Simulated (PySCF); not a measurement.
PySCF input (BP86/6-31G* (5d)):

```python
from pyscf import gto, dft

mol = gto.M(
    atom='''
    Li   -0.00000000   -0.00000000   -1.71438700
    Cl    0.00000000    0.00000000    0.30253900
    ''',
    basis='6-31g*',
    charge=0,
    spin=0,
    verbose=4,
)

mf = dft.RKS(mol, xc='bp86')
mf.grids.level = 3
mf.conv_tol = 1e-9
mf.max_cycle = 100
mf.max_memory = 1500
mf.kernel()
if not mf.converged:
    mf = mf.newton()
    mf.kernel(mf.make_rdm1())
mf.dip_moment()
```

Output:

```
PySCF version 2.14.0

[INPUT] verbose = 4
[INPUT] num. atoms = 2
[INPUT] num. electrons = 20
[INPUT] charge = 0
[INPUT] spin (= nelec alpha-beta = 2S) = 0
[INPUT] symmetry False subgroup None
[INPUT] Mole.unit = angstrom
[INPUT] Symbol           X                Y                Z      unit          X                Y                Z       unit  Magmom
[INPUT]  1 Li     0.000000000000   0.000000000000  -1.714387000000 AA    0.000000000000   0.000000000000  -3.239721901515 Bohr   0.0
[INPUT]  2 Cl     0.000000000000   0.000000000000   0.302539000000 AA    0.000000000000   0.000000000000   0.571715852000 Bohr   0.0

nuclear repulsion = 13.3807773596652
number of shells = 14
number of NR pGTOs = 78
number of NR cGTOs = 32
basis = 6-31g*
ecp = {}

******** <class 'pyscf.dft.rks.RKS'> ********
method = RKS
initial guess = minao
damping factor = 0
level_shift factor = 0
DIIS = <class 'pyscf.scf.diis.CDIIS'>
diis_start_cycle = 1
diis_space = 8
diis_damp = 0
SCF conv_tol = 1e-09
SCF conv_tol_grad = None
SCF max_cycles = 100
direct_scf = True
direct_scf_tol = 1e-13
XC library pyscf.dft.libxc version 7.1.2
    S. Lehtola, C. Steigemann, M. J. T. Oliveira, and M. A. L. Marques,  SoftwareX 7, 1–5 (2018)
XC functionals = bp86
    A. D. Becke,  Phys. Rev. A 38, 3098 (1988)
    J. P. Perdew,  Phys. Rev. B 33, 8822 (1986)
    J. P. Perdew,  Phys. Rev. B 34, 7406–7406 (1986)
radial grids:
    Treutler-Ahlrichs [JCP 102, 346 (1995); DOI:10.1063/1.469408] (M4) radial grids

becke partition: Becke, JCP 88, 2547 (1988); DOI:10.1063/1.454033
pruning grids: <function nwchem_prune>
grids dens level: 3
symmetrized grids: False
atomic radii adjust function: <function treutler_atomic_radii_adjust>
small_rho_cutoff = 0
Set gradient conv threshold to 3.16228e-05
Initial guess from minao.
tot grids = 32608
init E= -467.723526263275
  HOMO = -0.364524666818087  LUMO = -0.091089887940164  gap/eV = 7.44054
cycle= 1 E= -467.753903009677  delta_E= -0.0304  |g|= 0.368  |ddm|= 1.14
  HOMO = -0.114245016285733  LUMO = -0.0505983966762504  gap/eV = 1.73191
cycle= 2 E= -467.651981050498  delta_E= 0.102  |g|= 0.668  |ddm|= 1.38
  HOMO = -0.218056849774816  LUMO = -0.057268107048386  gap/eV = 4.37528
cycle= 3 E= -467.805451475596  delta_E= -0.153  |g|= 0.0318  |ddm|= 0.859
  HOMO = -0.214050068221692  LUMO = -0.0583865649802799  gap/eV = 4.23582
cycle= 4 E= -467.805785345668  delta_E= -0.000334  |g|= 0.0163  |ddm|= 0.093
  HOMO = -0.213808586931092  LUMO = -0.0576163401966221  gap/eV = 4.25021
cycle= 5 E= -467.805859913112  delta_E= -7.46e-05  |g|= 0.00241  |ddm|= 0.0214
  HOMO = -0.214510113890382  LUMO = -0.0577529048561161  gap/eV = 4.26558
cycle= 6 E= -467.805862106188  delta_E= -2.19e-06  |g|= 0.000146  |ddm|= 0.00409
  HOMO = -0.214561588631684  LUMO = -0.0577908027987681  gap/eV = 4.26595
cycle= 7 E= -467.805862112856  delta_E= -6.67e-09  |g|= 9.18e-06  |ddm|= 0.000248
  HOMO = -0.214563782209387  LUMO = -0.0577915052997977  gap/eV = 4.26599
cycle= 8 E= -467.805862112883  delta_E= -2.71e-11  |g|= 2e-07  |ddm|= 1.6e-05
  HOMO = -0.214563681286545  LUMO = -0.0577914875090149  gap/eV = 4.26599
Extra cycle  E= -467.805862112883  delta_E= 5.68e-14  |g|= 1.94e-07  |ddm|= 6.65e-07
converged SCF energy = -467.805862112883
Dipole moment(X, Y, Z, Debye): -0.00000,  0.00000, -6.83009
```

The geometry given is a B3LYP-D3(BJ)/def2-TZVP minimum.
